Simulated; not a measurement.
Species: neutral californium. Configuration: [Rn] 5f10 7s2.

All-electron calculation, scalar-relativistic Kohn-Sham, LDA (Slater exchange, Perdew-Wang correlation), spin-polarised, spherical densities, point nucleus; open shells are filled with parallel spins first (spin-orbit coupling, left out, can overturn this in heavy ions); hard spherical wall at 2.5 bohr. Program: a radial shooting solver on a logarithmic mesh with Libxc functionals.

Energy parts (hartree):
part                       energy
total                 -32920.7635
kinetic                40022.4904
electron-nucleus      -84715.5676
Hartree                12289.6280
exchange-correlation    -517.3143

Orbitals (lengths in bohr, moments of r in powers of bohr; <r^-3> diverges for s and p1/2):
orbital,occ.,eigenvalue (hartree),<r^-3>,<r>
1s up,1,-4986.554,-,0.01237
1s down,1,-4986.554,-,0.01237
2s up,1,-954.3264,-,0.05192
2s down,1,-954.3254,-,0.05192
2p up,3,-772.3494,62490,0.04937
2p down,3,-772.3484,62490,0.04937
3s up,1,-244.5132,-,0.1342
3s down,1,-244.4955,-,0.1342
3p up,3,-194.8066,15540,0.1401
3p down,3,-194.7881,15540,0.1401
3d up,5,-156.1213,1622,0.1279
3d down,5,-156.1062,1622,0.1279
4s up,1,-63.33412,-,0.2888
4s down,1,-63.32098,-,0.2888
4p up,3,-47.16420,4224,0.3143
4p down,3,-47.15206,4224,0.3143
4d up,5,-32.45353,406.6,0.3251
4d down,5,-32.44017,406.6,0.3250
4f up,7,-17.37309,93.19,0.3161
4f down,7,-17.35446,93.20,0.3160
5s up,1,-13.31911,-,0.5900
5s down,1,-13.26293,-,0.5893
5p up,3,-8.18928,1065,0.6705
5p down,3,-8.11943,1070,0.6696
5d up,5,-3.25515,83.94,0.7841
5d down,5,-3.17506,84.34,0.7833
5f up,7,1.14507,9.700,1.097
5f down,3,1.22424,9.642,1.102
6s up,1,-0.90419,-,1.277
6s down,1,-0.83251,-,1.281
6p up,3,0.36894,205.8,1.436
6p down,3,0.42807,202.7,1.440
6d up,0,1.84553,21.97,1.553
6d down,0,1.89314,21.75,1.557
6f up,0,3.86807,9.028,1.486
6f down,0,3.91422,9.111,1.484
7s up,1,3.14697,-,1.563
7s down,1,3.19363,-,1.562
7p up,0,4.54856,325.5,1.528
7p down,0,4.59756,325.8,1.526

The highest occupied level is 7s down at 86.903 eV. The configuration is held as typed, so some empty levels lie below it. Spin moment in Bohr magnetons: 4. Summed over all electrons, <r^2> = 51.29 bohr^2, which gives a Langevin (diamagnetic) susceptibility term of -40.6 x 10^-6 cm^3/mol. The density falls to 0.001 e/bohr^3 at r = 2.45 bohr.

Cost: the run behind this took 0.41 s on one thread (processor not recorded).
